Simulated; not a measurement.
Reactions of Cl2Ge (`[Cl][Ge][Cl]`).

Isolated molecules relaxed with PBE0-D4/def2-TZVP; ΔE leaves out vibrations. CBS: MP2 limit from def2 TZ/QZ plus the TZ coupled-cluster correction, frozen cores. This one scheme is used for every species, atoms too. Functionals use def2-TZVPP. B3LYP here is the variant with VWN-RPA as its local correlation; programs differ in this. Open shells (•) are unrestricted, without spin–orbit coupling. Spin–orbit coupling would lower the free atoms: a little for Cl; clearly for Ge. Bonds to Br, Ge are less sure, by a few kJ/mol each and by 10 to 20 or more in all where they break to atoms, as the def2 sets lack core-valence functions. Scalar relativity is left out up to krypton. Each species was taken in one conformer, which may not be the lowest.

```tsv
reaction	CCSD/CBS(def2) (eV)	ωB97M-V (eV)	B3LYP-D4 (eV)	LDA (SPW92) (eV)	CCSD(T)/CBS(def2) (eV)
`[Cl][Ge][Cl]` + HBr → `[Cl][Ge][Br]` + HCl	-0.09	-0.07	-0.09	-0.08	-0.09
`[Cl][Ge][Cl]` + dimethylamine → `C[N](C)[Ge][Cl]` + HCl	0.34	0.41	0.40	0.24	0.29
`[Cl][Ge][Cl]` → 2 Cl• + Ge•	8.12	8.41	8.27	9.94	8.40
`[Cl][Ge][Cl]` + H₂S → `[SH][Ge][Cl]` + HCl	0.27	0.29	0.27	0.19	0.24
`[Cl][Ge][Cl]` + tert-butanol → `CC(C)(C)[O][Ge][Cl]` + HCl	0.29	0.30	0.26	0.27	0.25
`[Cl][Ge][Cl]` + H₂O → `[OH][Ge][Cl]` + HCl	0.28	0.24	0.29	0.23	0.28
`[Cl][Ge][Cl]` + H–F → `[F][Ge][Cl]` + HCl	0.08	0.02	0.05	0.07	0.10
`[Cl][Ge][Cl]` + silanol → `[SiH3][O][Ge][Cl]` + HCl	0.13	0.15	0.16	0.19	0.12
`[Cl][Ge][Cl]` + H₂ → `[Cl][GeH]` + HCl	1.19	1.26	1.32	1.29	1.26
```

Largest T1 diagnostic: 0.014, for `C[N](C)[Ge][Cl]`.

Wall times of runs on species here (2 to 16 atoms): PBE0-D4/def2-TZVPP single point (18 runs), 0.05 to 12 s each on 2 to 4 threads, plus one NVIDIA H100 GPU for one of the runs; PBE0-D4/def2-TZVP vibrational analysis (17 runs), 0.15 s to 8.3 min each on 2 to 4 threads, plus one NVIDIA H100 GPU for one of the runs. They ran on various AMD EPYC, Arm Neoverse and Intel Xeon processors (where recorded). Some hosts and some GPUs were shared with other jobs. The program was a development build.
